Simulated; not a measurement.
Tuning the range parameter of LC-ωPBE so that −HOMO meets the ionisation energy; basis def2-TZVP. System: Au(CO)Me (C₂H₃AuO). The state is a singlet with charge 0. Geometry: PBE0-D4/def2-SVP. The ionised state is a doublet.

Geometry of the singlet:

Cartesian coordinates in Å:
```
Au -0.1578 0.1314 0.5805
C -0.6568 0.5565 2.4319
O -0.9429 0.8030 3.4985
C 0.3638 -0.3092 -1.3487
H -0.4562 -0.0677 -2.0442
H 0.5984 -1.3802 -1.4598
H 1.2515 0.2661 -1.6582
```

In the def2 sets Au takes a core potential; there is no spin–orbit coupling.

```tsv
ω (1/bohr)	HOMO (eV)	LUMO (eV)	vertical IE (eV)	HOMO + IE (eV)
0.1	-7.89	-1.42	9.55	1.66
0.15	-8.45	-0.89	9.53	1.07
0.2	-8.90	-0.48	9.50	0.59
0.3	-9.52	0.04	9.43	-0.09
```

(1) Where does the tuning condition hold?

## Answers

(1) Near ω = 0.29 bohr⁻¹, by linear interpolation.

Cost: 8 timed runs behind this (inputs of 7 atoms) took 1.1 to 2.9 s of wall time each (median 1.8 s), on 4 threads of Arm Neoverse V2. The hosts were shared, so the times are rough. The program was a development build.
